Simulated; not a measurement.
Isolated molecules relaxed with PBE0-D4/def2-TZVP; ΔE leaves out vibrations. CCSD(T)/CBS is the MP2 limit (def2-TZVPP, def2-QZVPP) plus CCSD(T) − MP2 in def2-TZVPP, frozen cores. This one scheme is used for every species. DFT in def2-TZVPP. B3LYP here is the variant with VWN-RPA as its local correlation; programs differ in this. Triplets are unrestricted, without spin–orbit coupling. One conformer a species, not always the lowest.

`CBC([SiH3])Cl` → `BC([SiH3])Cl` + `[CH2]` (triplet)  (formal loss of a carbene)

(1) Is it downhill or uphill in electronic energy at CCSD(T)/CBS, and by how much? (Best estimate.)

(2) What do these levels give: PBE-D4, r2SCAN-D4, B3LYP-D4, ωB97X-V, B2PLYP, PBE, B3LYP, MP2/def2-TZVPP, CCSD/def2-TZVPP, CCSD(T)/def2-TZVPP, HF/def2-QZVPP, SCS-MP2/def2-QZVPP? (Best estimate.)

Largest T1 diagnostic among the species: 0.011.

## Answers

(1) Computed: Uphill: ΔE = +488.4 kJ/mol.

(2) Computed: PBE-D4 497.0, r2SCAN-D4 469.6, B3LYP-D4 481.8, ωB97X-V 498.3, B2PLYP 478.2, PBE 490.1, B3LYP 470.9, MP2/def2-TZVPP 490.3, CCSD/def2-TZVPP 465.1, CCSD(T)/def2-TZVPP 476.6, HF/def2-QZVPP 336.3, SCS-MP2/def2-QZVPP 496.0 kJ/mol.

From PBE to PBE0 (25 % exact exchange), in def2-TZVPP and without D4, ΔE moves by −7.8 kJ/mol. In def2-TZVPP, CCSD(T) changes the Hartree–Fock value by +140.2 kJ/mol (the triples alone add +11.4 kJ/mol) and MP2 changes it by +154.0 kJ/mol. The D4 term adds +10.8 kJ/mol with B3LYP and +6.1 kJ/mol with PBE0; it sums over pairs of atoms, weighted by their polarisabilities, and B3LYP, whose exchange is more repulsive, gets the larger term.

Wall times of runs on species here (3 to 13 atoms): PBE-D4/def2-TZVPP single point (3 runs), 0.5 to 5 s each on 2 to 4 threads; B3LYP-D4/def2-TZVPP single point (3 runs), 0.66 to 13 s each on 2 to 4 threads; MP2/def2-QZVPP single point (2 runs), 31 to 49 s each on 2 to 4 threads; PBE0-D4/def2-TZVP vibrational analysis (2 runs), 1.9 s to 4.4 min each on 2 threads. They ran on various AMD EPYC, Arm Neoverse and Intel Xeon processors. The hosts were shared, so the times are rough. The program was a development build.
